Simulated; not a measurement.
Reactions of CH6FGeNO (`[CH3][Ge]([NH2])([OH])[F]`).

Isolated molecules relaxed with PBE0-D4/def2-TZVP; ΔE leaves out vibrations. CBS: MP2 limit from def2 TZ/QZ plus the TZ coupled-cluster correction, frozen cores. This one scheme is used for every species. Functionals use def2-TZVPP. Triplets are unrestricted, without spin–orbit coupling. For Ge outer-core shells are correlated without core-valence functions, which leaves a few kJ/mol of doubt a bond. Scalar relativity is left out up to krypton. Each species was taken in one conformer, which may not be the lowest.

```csv
reaction,CCSD(T)/CBS(def2) (eV)
`[CH3][Ge]([NH2])([OH])[F]` → `[CH2]` (triplet) + `[NH2][GeH]([OH])[F]`,4.99
`[CH3][Ge]([NH2])([OH])[F]` + `C[SiH2]SS` → `C[SiH2]SSC` + `[NH2][GeH]([OH])[F]`,0.42
`[CH3][Ge]([NH2])([OH])[F]` → `N[CH2][GeH]([OH])[F]`,1.31
`[CH3][Ge]([NH2])([OH])[F]` + HCl → `[CH3][Ge]([NH2])([F])[Cl]` + H₂O,-0.39
`[CH3][Ge]([NH2])([OH])[F]` + H–F → `[CH3][Ge]([OH])([F])[F]` + NH₃,-0.57
`[CH3][Ge]([NH2])([OH])[F]` + CH₄ → `[CH3][Ge]([CH3])([OH])[F]` + NH₃,?
`[CH3][Ge]([NH2])([OH])[F]` → `CF` + `[NH2][Ge][OH]`,?
`[CH3][Ge]([NH2])([OH])[F]` + H₂O → `[CH3][Ge]([OH])([OH])[F]` + NH₃,-0.28
```

**Question.** Fill in the missing values. (Best estimate.)

**Answer.** Computed: `[CH3][Ge]([NH2])([OH])[F]` + CH₄ → `[CH3][Ge]([CH3])([OH])[F]` + NH₃: +0.27 eV; `[CH3][Ge]([NH2])([OH])[F]` → `CF` + `[NH2][Ge][OH]`: +2.29 eV.

Largest T1 diagnostic: 0.014, for `[NH2][Ge][OH]`.

Wall times of runs on species here (2 to 13 atoms): PBE0-D4/def2-TZVPP single point (17 runs), 0.15 to 8.5 s each on 2 to 4 threads, plus one NVIDIA H100 GPU for one of the runs; PBE0-D4/def2-TZVP vibrational analysis (15 runs), 0.8 s to 5 min each on 2 to 4 threads, plus one NVIDIA H100 GPU for 2 of the runs. They ran on various AMD EPYC, Arm Neoverse and Intel Xeon processors (where recorded). Some hosts and some GPUs were shared, so the times are rough. The program was a development build.
